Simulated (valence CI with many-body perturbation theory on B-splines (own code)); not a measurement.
# Energy levels of Fm68+

Method: relativistic CI+MBPT: four valence electrons over a frozen Dirac-Fock core [Ar] 3d10, a basis of 11 s, 11 p, 10 d, 8 f, 5 g, 2 h functions for each j, with the one-electron correlation potential Σ1, the two-electron term Σ2, the three-electron term Σ3, Breit, model QED; selected CI, second order for the rest, scaled by the run's own slope (own B-spline code, finite nucleus).

No measured spectrum was set against this ion. As an estimate, large intervals hold to a few tenths of a per cent, small ones and those within an open d or f shell to about a per cent. Among the levels kept, up to 610 cm⁻¹ of a level comes from second order outside the variational space, and about a tenth of that is noise between levels of different J, which matters for small intervals.

Levels 1 to 45 of 174, with energies above the lowest level, (4s^2 4p1/2^2) J=0. "Leading %" is the weight of the configuration and term that name the level; weights of strongly mixed levels are sums over their largest components and can fall short. In the jj column 3d3/2^4 stands for four electrons in 3d with j = 3/2. Lifetimes count E1, E2, E3, M1 and M2 decay at the calculated energies, and are blank where another channel may lead or the interval is too uncertain; long ones can be off by a factor of two.

```
No.  Configuration  Term  J  E (Ry)  Leading %  Lifetime  Second component                    Leading jj
  1         4s²4p²    ³P  0    0.00         68              32 % 4s²4p² ¹S          4s^2 4p1/2^2 (100 %)
  2         4s²4p²    ³P  1   35.87        100   1.48 ns                        4s^2 4p1/2 4p3/2 (100 %)
  3         4s²4p²    ¹D  2   36.33         66   10.4 ns    34 % 4s²4p² ³P      4s^2 4p1/2 4p3/2 (100 %)
  4          4s4p³   ³P°  2   48.54         48   14.5 ps    25 % 4s4p³ ⁵S°       4s 4p1/2^2 4p3/2 (99 %)
  5          4s4p³   ³D°  1   50.14         30    191 fs    29 % 4s4p³ ¹P°       4s 4p1/2^2 4p3/2 (94 %)
  6        4s²4p4d   ³F°  2   54.09         75   19.1 ps  20 % 4s²4p4d ¹D°      4s^2 4p1/2 4d3/2 (100 %)
  7        4s²4p4d   ³D°  1   56.30         48   55.5 fs  30 % 4s²4p4d ¹P°       4s^2 4p1/2 4d3/2 (94 %)
  8        4s²4p4d   ³P°  2   62.36         47    730 fs  34 % 4s²4p4d ³D°       4s^2 4p1/2 4d5/2 (99 %)
  9        4s²4p4d   ³F°  3   62.49         48    928 fs  29 % 4s²4p4d ¹F°       4s^2 4p1/2 4d5/2 (99 %)
 10        4s4p²4d    ³D  1   66.91         47   6.60 ps   35 % 4s4p²4d ⁵F      4s 4p1/2^2 4d3/2 (100 %)
 11        4s4p²4d    ³D  2   67.38         30   6.54 ps   16 % 4s4p²4d ⁵F       4s 4p1/2^2 4d3/2 (99 %)
 12         4s²4p²    ³P  2   72.57         65    340 ps    34 % 4s²4p² ¹D           4s^2 4p3/2^2 (99 %)
 13         4s²4p²    ¹S  0   73.60         67    334 ps    32 % 4s²4p² ³P           4s^2 4p3/2^2 (99 %)
 14        4s4p²4d    ³D  3   74.87         37    902 fs   17 % 4s4p²4d ⁵D       4s 4p1/2^2 4d5/2 (98 %)
 15        4s4p²4d    ³F  2   75.79         26    834 fs   22 % 4s4p²4d ¹D       4s 4p1/2^2 4d5/2 (98 %)
 16        4s²4p4f    ³G  3   81.78         73   1.14 ps   19 % 4s²4p4f ¹F       4s^2 4p1/2 4f5/2 (99 %)
 17        4s²4p4f    ³F  2   82.53         46   1.18 ps   32 % 4s²4p4f ¹D       4s^2 4p1/2 4f5/2 (99 %)
 18          4s4p³   ³D°  2   83.83         49    463 fs    48 % 4s4p³ ⁵S°       4s 4p1/2 4p3/2^2 (98 %)
 19        4s²4p4f    ³D  3   84.47         53   1.67 ps   30 % 4s²4p4f ³F       4s^2 4p1/2 4f7/2 (98 %)
 20        4s²4p4f    ³G  4   84.51         42   2.16 ps   32 % 4s²4p4f ¹G       4s^2 4p1/2 4f7/2 (99 %)
 21          4s4p³   ³D°  3   84.88         98    560 fs                         4s 4p1/2 4p3/2^2 (98 %)
 22          4s4p³   ³P°  0   85.50         95    255 fs   5 % 4s²4p4d ³P°       4s 4p1/2 4p3/2^2 (95 %)
 23          4s4p³   ³P°  1   86.43         40    146 fs    21 % 4s4p³ ³S°       4s 4p1/2 4p3/2^2 (95 %)
 24          4s4p³   ¹D°  2   86.52         70    108 fs    14 % 4s4p³ ³D°       4s 4p1/2 4p3/2^2 (92 %)
 25          4s4p³   ³S°  1   86.71         33   85.1 fs    26 % 4s4p³ ³P°       4s 4p1/2 4p3/2^2 (99 %)
 26        4s²4p4d   ³D°  2   91.82         49   62.5 fs  20 % 4s²4p4d ¹D°       4s^2 4p3/2 4d3/2 (91 %)
 27        4s²4p4d   ³F°  3   91.97         49   94.7 fs  37 % 4s²4p4d ¹F°       4s^2 4p3/2 4d3/2 (98 %)
 28        4s²4p4d   ³P°  0   92.04         95   78.0 fs     5 % 4s4p³ ³P°       4s^2 4p3/2 4d3/2 (95 %)
 29        4s²4p4d   ³P°  1   92.05         54   73.8 fs  37 % 4s²4p4d ³D°       4s^2 4p3/2 4d3/2 (95 %)
 30        4s4p²4f   ³F°  2   94.69         45    833 fs  32 % 4s4p²4f ⁵G°       4s 4p1/2^2 4f5/2 (99 %)
 31        4s4p²4f   ³F°  3   94.86         30   1.05 ps  14 % 4s4p²4f ³G°       4s 4p1/2^2 4f5/2 (98 %)
 32        4s4p²4f   ³F°  4   97.12         39   1.90 ps  18 % 4s4p²4f ⁵D°       4s 4p1/2^2 4f7/2 (99 %)
 33        4s4p²4f   ³F°  3   97.55         25   1.67 ps  24 % 4s4p²4f ³G°       4s 4p1/2^2 4f7/2 (98 %)
 34        4s²4p4d   ³F°  4   97.77         99    387 ps                         4s^2 4p3/2 4d5/2 (99 %)
 35        4s²4p4d   ³P°  2   98.42         43   1.18 ps  43 % 4s²4p4d ¹D°       4s^2 4p3/2 4d5/2 (98 %)
 36            4p⁴    ³P  2   99.09         58    133 fs       28 % 4p⁴ ¹D        4p1/2^2 4p3/2^2 (87 %)
 37        4s²4p4d   ³D°  3   99.68         65    413 fs  33 % 4s²4p4d ¹F°       4s^2 4p3/2 4d5/2 (98 %)
 38            4p⁴    ¹S  0  100.04         55    136 fs       29 % 4p⁴ ³P        4p1/2^2 4p3/2^2 (85 %)
 39        4s²4p4d   ¹P°  1  100.08         62    628 fs  26 % 4s²4p4d ³P°       4s^2 4p3/2 4d5/2 (98 %)
 40        4s4p²4d    ⁵D  1  101.73         50   3.57 ps   23 % 4s4p²4d ⁵F  4s 4p1/2 4p3/2 4d3/2 (100 %)
 41        4s4p²4d    ⁵D  0  101.74         79   1.10 ps   12 % 4s4p²4d ³P   4s 4p1/2 4p3/2 4d3/2 (93 %)
 42        4s4p²4d    ⁵F  2  101.80         43    592 fs   15 % 4s4p²4d ³F   4s 4p1/2 4p3/2 4d3/2 (94 %)
 43        4s4p²4d    ⁵F  3  102.12         41   2.50 ps   35 % 4s4p²4d ³F   4s 4p1/2 4p3/2 4d3/2 (98 %)
 44        4s4p²4d    ³G  4  103.08         33   9.47 ps   20 % 4s4p²4d ¹G   4s 4p1/2 4p3/2 4d3/2 (97 %)
 45        4s4p²4d    ³F  2  103.89         62    141 fs   11 % 4s4p²4d ³P   4s 4p1/2 4p3/2 4d3/2 (95 %)
```

The ionisation energy to 4s²4p ²P°1/2 of the next ion comes out as 5420.3 eV (NIST: 5420 ± 50 eV (theoretical)). All 174 levels together are meant to be complete up to 140.34 Ry.

The run behind this took 2.6 min of wall time on one thread of Arm Neoverse V1. The host was shared, so the time is rough.
